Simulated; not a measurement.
Reactions of `O[BH][GeH2][CH2]O`.

Isolated molecules relaxed with PBE0-D4/def2-TZVP; ΔE leaves out vibrations. CCSD(T)/CBS is the MP2 limit (def2-TZVPP, def2-QZVPP) plus CCSD(T) − MP2 in def2-TZVPP, frozen cores. This one scheme is used for every species, atoms too. DFT in def2-TZVPP. B3LYP here is the variant with VWN-RPA as its local correlation; programs differ in this. Open shells (•) are unrestricted, without spin–orbit coupling. Spin–orbit coupling would lower the free atoms: a little for B, C, O; clearly for Ge. For Ga, Ge outer-core shells are correlated without core-valence functions, so the limit isn't a true one: a few kJ/mol of doubt a bond, and 10 to 20 or more in all where bonds break to atoms. Scalar relativity is left out up to krypton. One conformer a species, not always the lowest.

```csv
reaction,PBE-D4 (kJ/mol),ωB97M-V (kJ/mol),r2SCAN-D4 (kJ/mol),B3LYP-D4 (kJ/mol)
`O[BH][GeH2][CH2]O` + NH₃ → `[NH2][GeH2][CH2]O` + `BO`,-15,-25,-21,-24
`O[BH][GeH2][CH2]O` + H₂O → `O[CH2][GeH3]` + `OBO`,-143,-157,-156,-156
`O[BH][GeH2][CH2]O` + `NN` → `[NH2][GeH2][CH2]O` + `NBO`,-306,-321,-324,-317
`O[BH][GeH2][CH2]O` + `[GaH2][GeH3]` → `O[BH][GaH][GeH3]` + `O[CH2][GeH3]`,5,5,6,4
`O[BH][GeH2][CH2]O` + `N#CO` → `N#COBO` + `O[CH2][GeH3]`,-128,-144,-142,-144
`O[BH][GeH2][CH2]O` + H₂ → `O[CH2][GeH3]` + `BO`,-21,-35,-27,-33
`O[BH][GeH2][CH2]O` + `C=CS` → `C=CSBO` + `O[CH2][GeH3]`,-81,-84,-86,-85
`O[BH][GeH2][CH2]O` → `[CH3][GeH]([OH])[BH]O`,-124,-133,-134,-131
`O[BH][GeH2][CH2]O` → B• + C• + Ge• + 7 H• + 2 O•,4284,4217,4231,4205
`O[BH][GeH2][CH2]O` + `OCS` → `OBSCO` + `O[CH2][GeH3]`,-100,-101,-106,-101
```

(1) Give the CCSD(T)/CBS values in the same order. (An estimate is asked.)

Largest T1 diagnostic: 0.015, for `N#COBO`.

Results:

(1) The program gave: -21, -147, -321, 4, -139, -30, -82, -136, 4225, -97 kJ/mol.

Wall-clock times of runs on species here (2 to 12 atoms): PBE0-D4/def2-TZVPP single point (19 runs), 0.05 to 4.9 s each; r2SCAN-D4/def2-TZVPP single point (19 runs), 0.2 to 7.5 s each; MP2/def2-QZVPP single point (10 runs), 6 to 41 s each; PBE0-D4/def2-TZVP vibrational analysis (13 runs), 0.15 to 87 s each. They ran on 2 to 4 threads of various AMD EPYC, Arm Neoverse and Intel Xeon processors (where recorded). Some hosts were shared, so the times are rough. The program was a development build.
